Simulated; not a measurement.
Reactions of `BN(CC)C(C)(C)C`.

Isolated molecules relaxed with PBE0-D4/def2-TZVP; ΔE leaves out vibrations. CBS: MP2 limit from def2 TZ/QZ plus the TZ coupled-cluster correction, frozen cores. This one scheme is used for every species, atoms too. For atomizations the MP2-based limit and the directly extrapolated one differ by several kJ/mol either way, and by 10 to 25 for some Ge, Se and Sn compounds, so smaller differences from it don't rank the levels. Functionals use def2-TZVPP. No spin–orbit coupling; open shells (•) take unrestricted orbitals. Spin–orbit coupling would lower the free atoms: a little for B, C. Elements past krypton have def2 core potentials. For Ga, Ge, Te outer-core shells are correlated without core-valence functions, so the limit isn't a true one: a few kJ/mol of doubt a bond, and 10 to 20 or more in all where bonds break to atoms. Scalar relativity is left out up to krypton. One conformer a species, not always the lowest.

| reaction | PBE0-D4 (kcal/mol) | ωB97M-V (kcal/mol) | ωB97X-V (kcal/mol) |
| --- | --- | --- | --- |
| `BN(CC)C(C)(C)C` → `C[C](C)C`• + `B[N]CC`• | 81.9 | 88.6 | 87.5 |
| `BN(CC)C(C)(C)C` + `NC[TeH]` → `BNC[TeH]` + `CCNC(C)(C)C` | -2.7 | -2.0 | -2.3 |
| `BN(CC)C(C)(C)C` + `B1N[SiH2]1` → `BN1B[SiH2]1` + `CCNC(C)(C)C` | 15.2 | 15.3 | 14.4 |
| `BN(CC)C(C)(C)C` → `CC(C)B(N)C(C)C` | -25.7 | -24.4 | -23.6 |
| `BN(CC)C(C)(C)C` + `[SH][GaH][Cl]` → `B[S][GaH][Cl]` + `CCNC(C)(C)C` | 14.8 | 16.3 | 15.5 |
| `BN(CC)C(C)(C)C` + `[OH][Ge][Cl]` → `CC(C)(C)[O][Ge][Cl]` + `BNCC` | -1.5 | -0.7 | -1.5 |
| `BN(CC)C(C)(C)C` → `BN(C(C)C)C(C)C` | -2.7 | -2.2 | -2.6 |
| `BN(CC)C(C)(C)C` + `N[Si](F)(F)F` → `CC(C)(C)N[Si](F)(F)F` + `BNCC` | -3.8 | -3.1 | -3.6 |
| `BN(CC)C(C)(C)C` → B• + 6 C• + 16 H• + N• | 2274.6 | 2267.8 | 2264.0 |
| `BN(CC)C(C)(C)C` + `[SiH3][SiH2]N[SiH2]Cl` → `BN([SiH2][SiH3])[SiH2]Cl` + `CCNC(C)(C)C` | 7.1 | 7.1 | 6.7 |

(1) Give the CCSD(T)/CBS values in the same order. (Estimate.)

Largest T1 diagnostic: 0.021, for `B[N]CC`•.

Answers

(1) The calculation gave: 92.6, -1.5, 15.7, -23.6, 16.1, -0.3, -2.0, -1.9, 2257.4, 7.4 kcal/mol.

Wall times of runs on species here (4 to 24 atoms): PBE0-D4/def2-TZVPP single point (19 runs), 1.8 to 15 s each on 2 to 5 threads, plus one NVIDIA H100 GPU for 7 of the runs; PBE0-D4/def2-TZVP vibrational analysis (12 runs), 46 s to 6.3 min each on 2 to 4 threads, plus one NVIDIA H100 GPU for one of the runs. They ran on various AMD EPYC, Arm Neoverse and Intel Xeon processors (where recorded). Some hosts and some GPUs were shared, so the times are rough. The program was a development build.
